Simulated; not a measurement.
Gas-phase electronic energies from the program, PBE0-D4/def2-TZVP geometries. CCSD(T)/CBS adds triple-zeta CCSD(T) − MP2 to the extrapolated MP2 energy (def2 sets, frozen cores). This one scheme is used for every species. DFT in def2-TZVPP. B3LYP here is the variant with VWN-RPA as its local correlation; programs differ in this. For Ge outer-core shells are correlated without core-valence functions, which leaves a few kJ/mol of doubt a bond. Scalar relativity is left out up to krypton.

`[SiH3][GeH2][SiH3]` + `C#C` → `C#[C][GeH2][SiH3]` + SiH₄  (formal exchange of groups at a Ge–Si bond)

`[SiH3][GeH2][SiH3]`:

Cartesian coordinates in Å:
```
Si 1.587 -0.007 -1.208
Ge -0.678 0.379 -0.593
Si -1.073 -0.280 1.658
H 1.909 -1.452 -1.058
H 2.489 0.775 -0.321
H 1.833 0.395 -2.618
H -1.010 1.874 -0.760
H -1.610 -0.410 -1.532
H -2.487 -0.035 2.046
H -0.186 0.490 2.570
H -0.775 -1.728 1.817
```

`C#C`:

```xyz
4

C    -0.566   -0.159   -0.110
C     0.566    0.159    0.110
H    -1.574   -0.441   -0.306
H     1.574    0.441    0.306
```

`C#[C][GeH2][SiH3]`:

Cartesian coordinates in Å:
```
C 2.704 0.585 0.040
C 1.629 0.240 -0.382
Ge -0.098 -0.289 -0.978
Si -1.610 -0.108 0.852
H 3.659 0.887 0.404
H 0.002 -1.733 -1.495
H -0.499 0.631 -2.142
H -1.644 1.296 1.334
H -1.168 -1.000 1.954
H -2.974 -0.509 0.414
```

SiH₄:

Cartesian coordinates in Å:
```
Si 0.000 0.000 0.000
H 1.367 0.548 -0.190
H -0.455 -0.643 -1.258
H -0.929 1.101 0.357
H 0.018 -1.006 1.091
```

| species | B3LYP energy (Eh) |
| --- | --- |
| `[SiH3][GeH2][SiH3]` | -2660.90883 |
| `C#C` | -77.36557 |
| `C#[C][GeH2][SiH3]` | -2446.35599 |
| SiH₄ | -291.91715 |

Q: Work out ΔE.

A: ΔE = (-2446.35599) + (-291.91715) − (-2660.90883) − (-77.36557) = 0.00126 Eh = +3.3 kJ/mol. CCSD(T)/CBS gives +4.8 kJ/mol.

Largest T1 diagnostic among the species: 0.013.

In def2-TZVPP, CCSD(T) changes the Hartree–Fock value by +9.1 kJ/mol (the triples alone add +0.1 kJ/mol) and MP2 changes it by +4.6 kJ/mol.

Wall times of runs on species here (4 to 11 atoms): PBE0-D4/def2-TZVPP single point (4 runs), 0.4 to 3.3 s each; PBE0-D4/def2-TZVP vibrational analysis (3 runs), 6 s to 2.2 min each; PBE0-D4/def2-TZVP relaxation (4 runs), 2 to 19 s each; CCSD(T)/def2-TZVPP single point (4 runs), 1 s to 2 min each. They ran on 2 to 4 threads of Arm Neoverse V1 (where recorded). Some hosts were shared, so the times are rough. The program was a development build.
